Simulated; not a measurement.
trans-NiBr2(en)2 (C₄H₁₆Br₂N₄Ni). The state is a triplet with charge 0. Geometry r2SCAN-D4/def2-SVP, basis def2-TZVP.

```xyz
27

Br   -0.303    1.808    1.794
Br    0.303   -1.808   -1.794
C    -2.642    0.222   -1.169
C    -2.876   -0.243    0.260
C     2.724   -0.716    0.680
C     2.793    0.736    0.229
N    -1.398    1.001   -1.218
N    -1.707   -1.011    0.707
N     1.394   -0.975    1.242
N     1.712    0.987   -0.731
Ni    0.000    0.000    0.000
H    -1.521    1.925   -0.794
H    -1.083    1.113   -2.182
H    -3.521    0.786   -1.532
H    -2.498   -0.653   -1.825
H    -2.958    0.632    0.926
H    -3.820   -0.815    0.322
H    -1.680   -1.937    0.269
H    -1.716   -1.121    1.722
H     1.289   -0.544    2.166
H     1.227   -1.980    1.321
H     3.545   -0.931    1.389
H     2.839   -1.380   -0.193
H     2.618    1.400    1.092
H     3.797    0.957   -0.180
H     1.912    0.556   -1.639
H     1.572    1.990   -0.860
```

```
run  HOMO (eV)  LUMO (eV)
  A      -4.67      -2.00
  B      -4.12      -2.53
  C      -5.53      -1.25
  D      -5.86      -0.70
```

B3LYP takes the VWN-RPA correlation. Single mean-field runs in def2-TZVP are fitted with def2-universal-jkfit.

HOMO and LUMO are taken over both spins.

Task: The runs used B3LYP, PBE, PBE0, r2SCAN. Estimate which is which.

Result: A r2SCAN (0 % exact exchange); B PBE (0 % exact exchange); C B3LYP (20 % exact exchange); D PBE0 (25 % exact exchange). Exact exchange lowers occupied and raises empty levels; among semilocal functionals meta-GGAs tend to open the gap a little, and such runs are hard to tell apart. The gap grows from 1.59 eV (PBE) to 5.17 eV (PBE0).

Timing: 4 timed runs behind this (inputs of 27 atoms) needed 5.5 to 8.5 s of wall time each, on one NVIDIA H100 GPU, with 2 threads of AMD EPYC 7R13. Of these: r2SCAN-D4/def2-TZVP single point, 7.5 s. Launch command: `dft run in.yaml --threads 2 --pin off --events-out ev --progress --plain --max-ram 22528MiB --backend cuda --devices 0, --max-vram 18GiB`. The hosts and some GPUs were shared, so the times are rough. The program was a development build.
